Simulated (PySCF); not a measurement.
Start geometry of `C=[CH][AlH2-][SbH3+]` from GFN2-xTB (Å):
```
atom  x, y, z in Å
C1     1.9667    0.5530    0.1624
C2     1.6062   -0.6627    0.5380
Al3    0.0503   -1.4668   -0.4391
Sb4   -1.7015    0.6171   -0.0115
H5     2.8014    1.1204    0.5173
H6     1.3468    1.1138   -0.5873
H7     2.2825   -1.1246    1.2770
H8     0.0022   -1.2899   -1.9962
H9    -0.8552   -2.5693    0.1987
H10   -1.6070    2.2417    0.4183
H11   -2.9144    0.4239    1.1874
H12   -2.9383    1.0153   -1.0975
```

Task: What comes out of this run: PBE0-D3(BJ)/def2-SVP geometry optimisation, gas phase, def2 core potentials past Kr in PySCF?

Result: 
```
atom  x, y, z in Å
C1     2.2741    0.4308    0.0579
C2     1.3981   -0.4861    0.5004
Al3    0.0364   -1.2866   -0.6731
Sb4   -2.0215    0.5274    0.1469
H5     3.0510    0.8736    0.6961
H6     2.2638    0.7864   -0.9810
H7     1.4985   -0.7781    1.5571
H8     0.0572   -0.8406   -2.2096
H9    -0.7153   -2.6262   -0.2289
H10   -1.7552    2.1913   -0.0742
H11   -2.4203    0.6453    1.7960
H12   -3.6270    0.5342   -0.4203
```

The energy falls by 0.341 eV over 19 energy and gradient evaluations, the largest force component goes from 0.0244 to 3.4e-04 Eh/bohr, and the atoms move by 0.642 Å rms after alignment. The bond that changes most is Al3–Sb4 (ends: aluminium bonded to C, Sb and 2 H; antimony bonded to Al and 3 H), which lengthens by 0.107 Å. Bonds longer at the end by more than 0.005 Å: 7 of 11; shorter: 3. Among the angles that change most is Al3–Sb4–H10, from 137.2° to 118.1°. Among the dihedrals that turn most is H7–C2–Al3–Sb4, from 134° to 85°. Rotational constants go from 5099, 1363, 1135 to 5394, 1146, 1006 MHz. The orientation of the end geometry is arbitrary; only internal coordinates are fixed.

The run used 112 basis functions and 134 SCF cycles in all.

No PBE0-D3(BJ)/def2-SVP frequencies stand behind this structure, so it isn't proved a minimum. The numbers are those of one conformer.

The PBE0-D3(BJ)/def2-SVP geometry optimisation behind this (12 atoms in its input) needed 91 s of wall time on one thread of Intel Xeon Platinum 8488C, with a peak memory of 0.47 GiB. The host was shared with other jobs, which can slow a run.
